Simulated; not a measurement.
All-electron atom: the palladium ion Pd3+ in [Kr] 4d7 (the NIST ground configuration).

All-electron calculation, scalar-relativistic Kohn-Sham, r2SCAN, spin-polarised, spherical densities, finite nucleus; open shells are filled with parallel spins first (spin-orbit coupling, left out, can overturn this in heavy ions); meta-GGA in the generalised Kohn-Sham scheme; Fermi nuclear charge, rms radius 4.5318 fm. Program: a radial shooting solver on a logarithmic mesh with Libxc functionals.

Energy parts (eV):
total: -137260.040
kinetic: 142379.590
electron-nucleus: -329925.193
Hartree: 54181.005
exchange-correlation: -3895.442

Orbitals (lengths in bohr, moments of r in powers of bohr):
1s down: occ. 1; eigenvalue (eV) -24255.84; <r> 0.03186
1s up: occ. 1; eigenvalue (eV) -24255.83; <r> 0.03186
2s up: occ. 1; eigenvalue (eV) -3591.267; <r> 0.1383
2s down: occ. 1; eigenvalue (eV) -3590.421; <r> 0.1383
2p up: occ. 3; eigenvalue (eV) -3221.194; <r> 0.1206
2p down: occ. 3; eigenvalue (eV) -3220.573; <r> 0.1206
3s up: occ. 1; eigenvalue (eV) -687.3523; <r> 0.3783
3s down: occ. 1; eigenvalue (eV) -687.1479; <r> 0.3784
3p up: occ. 3; eigenvalue (eV) -564.7655; <r> 0.3780
3p down: occ. 3; eigenvalue (eV) -564.4689; <r> 0.3781
3d up: occ. 5; eigenvalue (eV) -370.6832; <r> 0.3575
3d down: occ. 5; eigenvalue (eV) -370.0461; <r> 0.3576
4s up: occ. 1; eigenvalue (eV) -129.9729; <r> 0.9422
4s down: occ. 1; eigenvalue (eV) -126.8711; <r> 0.9398
4p up: occ. 3; eigenvalue (eV) -94.5502; <r> 1.027
4p down: occ. 3; eigenvalue (eV) -91.2988; <r> 1.025
4d up: occ. 5; eigenvalue (eV) -43.1832; <r> 1.293
4d down: occ. 2; eigenvalue (eV) -39.9579; <r> 1.309

The highest occupied level is 4d down at -39.958 eV. Summed over all electrons, <r^2> = 26.08 bohr^2, which gives a Langevin (diamagnetic) susceptibility term of -20.7 x 10^-6 cm^3/mol. The electron density at the nucleus is 1.359e+05 e/bohr^3 (large components only). The density falls to 0.001 e/bohr^3 at r = 3.10 bohr. The spin density at the nucleus is -3.046 e/bohr^3 (1s 0.001, 2s -1.798, 3s 1.491, 4s -2.739). Spin moment in Bohr magnetons: 3. For comparison, the ionisation energy in NIST's Atomic Spectra Database is 46 eV (theoretical). In exact Kohn-Sham theory the highest level is minus the ionisation energy, but local and semilocal functionals leave it too shallow, through self-interaction and a potential that decays too fast; potentials with the right tail come closer.

Time and hardware: the calculation behind this took 0.23 s (wall time) on one thread (processor not recorded).
